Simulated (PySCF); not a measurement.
Isomers C5H7NO2:

A. `COCc1ccno1`
B. `C1C(C(C(N)=O)=O)C1`
C. SMILES Oc1ccc(NC)o1
D. SMILES COc1ccc(N)o1
E. SMILES COc1ncoc1C

Spectrum 1. 1H NMR (500 MHz, computed): δ 7.36 (s, 1H), 4.15 (s, 3H), 2.43 (s, 3H). 13C{1H} NMR (computed): δ 159.4 (C), 149.1 (CH), 132.4 (C), 57.6 (CH3), 11.5 (CH3).

Spectrum 2. 1H NMR (500 MHz, computed): δ 8.33 (m, 1H), 6.50 (m, 1H), 4.75 (s, 2H), 3.42 (s, 3H). 13C{1H} NMR (computed): δ 179.0 (C), 154.4 (CH), 111.9 (CH), 67.9 (CH2), 59.9 (CH3).

Spectrum 3. 1H NMR (500 MHz, computed): δ 6.91 (br, 1H), 4.56 (br, 1H), 3.64 (m, 1H), 1.21 (m, 2H), 1.17 (m, 2H). 13C{1H} NMR (computed): δ 207.4 (C), 162.1 (C), 18.7 (CH2), 16.3 (CH).

Spectrum 4. 1H NMR (500 MHz, computed): δ 5.26 (m, 1H), 5.05 (m, 1H), 3.93 (br s, 1H), 2.81 (s, 3H), 2.56 (br s, 1H). 13C{1H} NMR (computed): δ 157.7 (C), 153.7 (C), 86.2 (CH), 85.5 (CH), 32.6 (CH3).

Spectrum 5. 1H NMR (500 MHz, computed): δ 5.33 (m, 1H), 5.24 (m, 1H), 3.92 (s, 3H), 3.06 (br s, 2H). 13C{1H} NMR (computed): δ 158.7 (C), 151.7 (C), 88.7 (CH), 88.2 (CH), 55.8 (CH3).

Theory: geometry from GFN2-xTB, PBE0/pcSseg-1 with gauge-including orbitals, in PySCF 2.14 (one computed conformer, equivalent nuclei averaged, non-relativistic, no solvent model).

δ = σ(ref) − σ, references computed at the same level: TMS for 1H (σ = 31.72 ppm), 13C (σ = 186.93 ppm). Where no couplings were computed, multiplicities follow the n + 1 count of equivalent neighbours, and m marks all less simple cases (inequivalent or close neighbours, rings, F or P nearby). Acid and N–H amide carbonyl carbons lie up to 10 ppm further downfield in solution (hydrogen bonding). Shifts are as computed. Against solution values, carbons near 30 ppm lie about +3 ppm off and those near 130 ppm about +5 ppm. Of 1211 compounds with measured shifts, 218 miss one by over three times the rms of a fit or turn the order of signals round; such compounds aren't used in these exercises. Groups on amide-type nitrogens are kept apart (slow C–N rotation). OH and NH positions are gas-phase values without hydrogen bonding to other molecules.

**Question.** Which spectrum belongs to which compound?

**Answer.** 1–E, 2–A, 3–B, 4–C, 5–D.

- Spectrum 1 (E): 5 13C signals; δC 159.4 is an aromatic carbon bearing oxygen; δC 57.6 is a methyl carbon bonded to O.
- Spectrum 2 (A): 5 13C signals; δC 154.4 is an aromatic CH next to a ring nitrogen; δC 67.9 is an sp3 CH2 bonded to O, on an aromatic ring.
- Spectrum 3 (B): 4 13C signals; δC 207.4 is a ketone carbonyl carbon; δC 162.1 is an amide carbonyl carbon.
- Spectrum 4 (C): 5 13C signals; δC 157.7 is an aromatic carbon bearing oxygen; δC 153.7 is an aromatic carbon bearing nitrogen.
- Spectrum 5 (D): 5 13C signals; δC 158.7 is an aromatic carbon bearing oxygen; δC 151.7 is an aromatic carbon bearing nitrogen.

Run times: 5 timed runs behind this (PBE0/pcSseg-1 NMR shielding; inputs of 15 atoms) took 22 to 69 s of wall time each (median 29 s), on one thread of Arm Neoverse V1 or Arm Neoverse V2 (where recorded). Some hosts were shared with other jobs, which can slow a run.
